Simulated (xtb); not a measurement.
xtb input (GFN2-xTB):

```bash
xtb mol.xyz --gfn 2 --ohess tight --chrg 0 --uhf 1
```
mol.xyz:
```
4

In    -0.02558746    -0.47290613     0.01271019
O     -0.02287624    -2.42978111    -0.04238921
O      0.76964500     1.46049496    -0.00026851
O     -0.76684203     1.51357267    -0.00391068
```

Output:

```
           -------------------------------------------------
          |                Calculation Setup                |
           -------------------------------------------------

           -------------------------------------------------
          |                 G F N 2 - x T B                 |
           -------------------------------------------------

        Reference                      10.1021/acs.jctc.8b01176
      * Hamiltonian:
        H0-scaling (s, p, d)           1.850000    2.230000    2.230000
        zeta-weighting                 0.500000
      * Dispersion:
        s8                             2.700000
        a1                             0.520000
        a2                             5.000000
        s9                             5.000000
      * Repulsion:
        kExp                           1.500000    1.000000
        rExp                           1.000000
      * Coulomb:
        alpha                          2.000000
        third order                    shell-resolved
        anisotropic                    true
        a3                             3.000000
        a5                             4.000000
        cn-shift                       1.200000
        cn-exp                         4.000000
        max-rad                        5.000000

          ...................................................
          :                      SETUP                      :
          :.................................................:
          :  # basis functions                  22          :
          :  # atomic orbitals                  21          :
          :  # shells                            9          :
          :  # electrons                        21          :
          :  max. iterations                   250          :
          :  Hamiltonian                  GFN2-xTB          :
          :  restarted?                      false          :
          :  GBSA solvation                  false          :
          :  PC potential                    false          :
          :  electronic temp.          300.0000000     K    :
          :  accuracy                    1.0000000          :
          :  -> integral cutoff          0.2500000E+02      :
          :  -> integral neglect         0.1000000E-07      :
          :  -> SCF convergence          0.1000000E-05 Eh   :
          :  -> wf. convergence          0.1000000E-03 e    :
          :  Broyden damping             0.4000000          :
          :  net charge                          0          :
          :  unpaired electrons                  1          :
          ...................................................

 iter      E             dE          RMSdq      gap      omega  full diag
   1    -13.1369869 -0.131370E+02  0.332E+01    0.86       0.0  T
   2    -13.1625149 -0.255280E-01  0.183E+01    1.78       1.0  T
   3    -12.7592853  0.403230E+00  0.789E+00    1.64       1.0  T
   4    -13.1135362 -0.354251E+00  0.658E+00    0.97       1.0  T
   5    -13.1459526 -0.324165E-01  0.329E+00    1.30       1.0  T
   6    -13.1540807 -0.812803E-02  0.176E+00    1.60       1.0  T
[...]
                xx          xy          yy          xz          yz          zz
 q only:        4.317      -1.540      -8.389      -0.018      -0.177       4.072
  q+dip:        4.764      -1.352     -10.332      -0.071      -0.203       5.568
   full:        6.486      -2.324     -14.272      -0.102      -0.295       7.786

           -------------------------------------------------
          |                Geometry Summary                 |
           -------------------------------------------------

      molecular mass/u    :      162.8163014
   center of mass at/Å    :        0.3084354      -0.4856951       0.0024782
  moments of inertia/u·Å² :        0.2481361E+02   0.2315326E+03   0.2563462E+03
rotational constants/cm⁻¹ :        0.6793703E+00   0.7280890E-01   0.6576120E-01

 * 2 selected distances

     #   Z          #   Z                                           value/Å
     1  49 In       2   8 O                                       1.8316093 (max)
     3   8 O        4   8 O                                       1.2566171 (min)

 * 2 distinct bonds (by element types)

   Z      Z             #   av. dist./Å        max./Å        min./Å
   8 O    8 O           1     1.2566171     1.2566171     1.2566171
   8 O   49 In          1     1.8316093     1.8316093     1.8316093

           -------------------------------------------------
          |               Frequency Printout                |
           -------------------------------------------------
 projected vibrational frequencies (cm⁻¹)
eigval :       -0.00    -0.00    -0.00     0.00     0.00     0.00
eigval :       52.49    66.79   161.32   311.63   574.19  1366.81
 reduced masses (amu)
   1: 17.37   2: 58.73   3: 80.81   4: 92.65   5: 45.04   6: 35.15   7: 30.77   8: 27.05
   9: 37.17  10: 18.62  11: 29.08  12: 16.02
 IR intensities (km·mol⁻¹)
   1:  4.42   2:  2.19   3:  0.50   4:  0.50   5:  8.50   6:  1.35   7: 17.47   8:  8.38
   9:  2.55  10:  5.13  11:  8.99  12:462.16
 Raman intensities (Ä⁴*amu⁻¹)
   1:  0.00   2:  0.00   3:  0.00   4:  0.00   5:  0.00   6:  0.00   7:  0.00   8:  0.00
   9:  0.00  10:  0.00  11:  0.00  12:  0.00
 output can be read by thermo (or use thermo option).
 writing <g98.out> molden fake output.
 recommended (thermochemical) frequency scaling factor: 1.0
           -------------------------------------------------
          |             Thermodynamic Functions             |
           -------------------------------------------------

cs  symmetry found (for desy threshold:  0.10E+00) used in thermo

          ...................................................
          :                      SETUP                      :
          :.................................................:
          :  # frequencies                           6      :
          :  # imaginary freq.                       0      :
          :  linear?                             false      :
Note: The following floating-point exceptions are signalling: IEEE_DENORMAL
normal termination of xtb
          :  only rotor calc.                    false      :
          :  symmetry                               cs      :
          :  rotational number                       1      :
          :  scaling factor                  1.0000000      :
          :  rotor cutoff                   50.0000000 cm⁻¹ :
          :  imag. cutoff                  -20.0000000 cm⁻¹ :
          :.................................................:

    mode    ω/cm⁻¹     T·S(HO)/kcal·mol⁻¹    T·S(FR)/kcal·mol⁻¹   T·S(vib)
   ------------------------------------------------------------------------
       1     52.49    -1.40764 ( 54.85%)    -1.04159 ( 45.15%)    -1.24236
       2     66.79    -1.26592 ( 76.09%)    -0.97036 ( 23.91%)    -1.19527
       3    161.32    -0.75560 ( 99.09%)    -0.70937 (  0.91%)    -0.75518
   ------------------------------------------------------------------------

   temp. (K)  partition function   enthalpy   heat capacity  entropy
                                   cal/mol     cal/K/mol   cal/K/mol   J/K/mol
 298.15  VIB   41.2                 1783.932      8.008     12.580
         ROT  0.927E+05              888.752      2.981     25.710
         INT  0.382E+07             2672.684     10.989     38.289
         TR   0.201E+28             1481.254      4.968     41.152
         TOT                        4153.9379    15.9569    79.4418   332.3844

       T/K    H(0)-H(T)+PV         H(T)/Eh          T*S/Eh         G(T)/Eh
   ------------------------------------------------------------------------
    298.15    0.661972E-02    0.123908E-01    0.377454E-01   -0.253545E-01
   ------------------------------------------------------------------------

         :::::::::::::::::::::::::::::::::::::::::::::::::::::
         ::                  THERMODYNAMIC                  ::
         :::::::::::::::::::::::::::::::::::::::::::::::::::::
         :: total free energy         -13.228459163523 Eh   ::
         ::.................................................::
         :: total energy              -13.203104638197 Eh   ::
         :: zero point energy           0.005771106781 Eh   ::
         :: G(RRHO) w/o ZPVE           -0.031125632108 Eh   ::
         :: G(RRHO) contrib.           -0.025354525327 Eh   ::
         :::::::::::::::::::::::::::::::::::::::::::::::::::::

optimized geometry written to: xtbopt.xyz

           -------------------------------------------------
          | TOTAL ENERGY              -13.203104638197 Eh   |
          | TOTAL ENTHALPY            -13.190713810071 Eh   |
          | TOTAL FREE ENERGY         -13.228459163523 Eh   |
          | GRADIENT NORM               0.000052623728 Eh/α |
          | HOMO-LUMO GAP               0.975410960815 eV   |
           -------------------------------------------------

------------------------------------------------------------------------
------------------------------------------------------------------------
 total:
 SCF:
 ANC optimizer:
 analytical hessian:
```
